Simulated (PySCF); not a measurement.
Ga(F)(OMe)(NH2) (CH₅FGaNO), SMILES [O](C)[Ga]([NH2])[F].

The structure is a stationary point at B3LYP-D3(BJ)/def2-SVP. The structure was generated by enumeration; whether it is a known compound was not checked. The values are those of a single conformer.

Two levels are set side by side: TDDFT-PBE/def2-SVPD (PySCF) and TDDFT-PBE0/def2-SVPD (PySCF). Vertical, same geometry. The lowest singlet is HOMO→LUMO 98 % with PBE and HOMO→LUMO 98 % with the other functional; states are paired by order. Differences are taken from unrounded values.

```tsv
quantity	TDDFT-PBE0	TDDFT-PBE	TDDFT-PBE minus TDDFT-PBE0
lowest singlet excitation (eV)	5.44	4.62	-0.82
lowest triplet excitation (TDA) (eV)	5.01	4.32	-0.70
first bright state (f over 0.05) (eV)	7.05	6.26	-0.79
its oscillator strength	0.10	0.09	-0.01
```

Functionals without exact exchange tend to place singlet excitations lower, as here. Differences between two approximate levels are no errors against the true value.

Rough cost on one machine, each run with all the roots and properties that it gave: TDDFT-PBE0 against TDDFT-PBE about 4 times.
